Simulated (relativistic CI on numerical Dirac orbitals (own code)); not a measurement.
## Rf LXXX: sensitivity of the levels to the model

Base calculation: Dirac-Coulomb-Breit CI, separate exchange-only KLI orbitals for each configuration, QED by a radiative potential, unscaled Slater integrals.

Configurations in the expansion (outside the closed core [Ne]): 3s²3p⁶3d⁷, 3s²3p⁵3d⁸, 3s²3p⁴3d⁹, 3s3p⁶3d⁸, 3p⁶3d⁹, 3s3p⁵3d⁹, 3s²3p⁶3d⁶4s, 3s²3p⁶3d⁶4p, 3s²3p⁴3d⁸4s, 3s²3p⁶3d⁶4d, 3s²3p⁵3d⁷4s, 3s²3p⁶3d⁶4f, 3s²3p⁴3d⁸4p, 3s²3p⁶3d⁵4s², 3s²3p⁴3d⁸4d, 3s²3p⁵3d⁷4p, 3s3p⁵3d⁸4s, 3s²3p⁶3d⁵4s4p, 3s²3p⁵3d⁷4d, 3s3p⁵3d⁸4p, 3s²3p⁶3d⁵4s4d, 3s²3p⁶3d⁶5s, 3s²3p⁵3d⁷4f, 3s²3p⁵3d⁶4s², 3s3p⁶3d⁷4s, 3s²3p⁶3d⁶5p, 3s3p⁵3d⁸4d, 3s²3p⁶3d⁶5d, 3p⁶3d⁸4s, 3s²3p⁶3d⁶5f, 3s3p⁶3d⁷4p, 3p⁶3d⁸4p, 3s3p⁶3d⁶4s², 3s²3p⁵3d⁷5s. Levels of other configurations are missing.

Variants: (1) one mean potential for all configurations. Shifts of the energy above 3s²3p⁶3d⁷ ⁴F9/2, in eV, for the lowest level and the first level of each name with at least 55 % of one term (blank where a level changes its place among those of its configuration and J or its character, or is not in the variant):

```tsv
Level	Base	Δ(1)
3s²3p⁶3d⁷ ⁴F9/2	0.00	0.00
3s²3p⁶3d⁷ ⁴F7/2	341.06	0.00
3s²3p⁶3d⁷ ²H11/2	360.79	+0.01
3s²3p⁶3d⁷ ²F7/2	375.41	0.00
3s²3p⁶3d⁷ ²F5/2	381.08	0.00
3s²3p⁶3d⁷ ²D3/2	412.36	0.00
3s²3p⁶3d⁷ ⁴F5/2	692.02	+0.01
3s²3p⁵3d⁸ ⁴G°11/2	886.81	-0.72
3s²3p⁵3d⁸ ⁴F°9/2	915.56	-0.72
3s²3p⁵3d⁸ ²P°1/2	936.36	-0.72
3s²3p⁵3d⁸ ²P°3/2	960.58	-0.72
3s²3p⁵3d⁸ ⁴G°9/2	1238.90	-0.72
3s²3p⁵3d⁸ ²H°11/2	1268.03	-0.72
3s²3p⁵3d⁸ ²G°9/2	1300.44	-0.72
3s²3p⁵3d⁸ ²F°5/2	1321.26	-0.72
3s²3p⁵3d⁸ ⁴D°1/2	1625.10	-0.71
3s²3p⁴3d⁹ ⁴F9/2	1830.08	-1.25
3s²3p⁴3d⁹ ²P1/2	1846.40	-1.24
3s²3p⁴3d⁹ ²D5/2	1875.86	-1.23
3s²3p⁴3d⁹ ⁴P1/2	2208.93	-1.26
3s²3p⁴3d⁹ ²D3/2	2242.02	-1.25
```

At this charge energies of transitions that change n are usually good to better than 1 %, and those within a shell (Δn = 0) to a few per cent.

Ionisation energy from the two ground configurations alone: base 10777.2 eV. The NIST ASD value (theoretical) is 10780 eV.

LS names give the leading component of a level, which can be under half, so a name can repeat, a term be missing and a line seem to break the LS rules.

Of two timed runs behind this, the shorter needed 8.3 s of wall time and the longer 8.4 s, on one thread (processor not recorded).
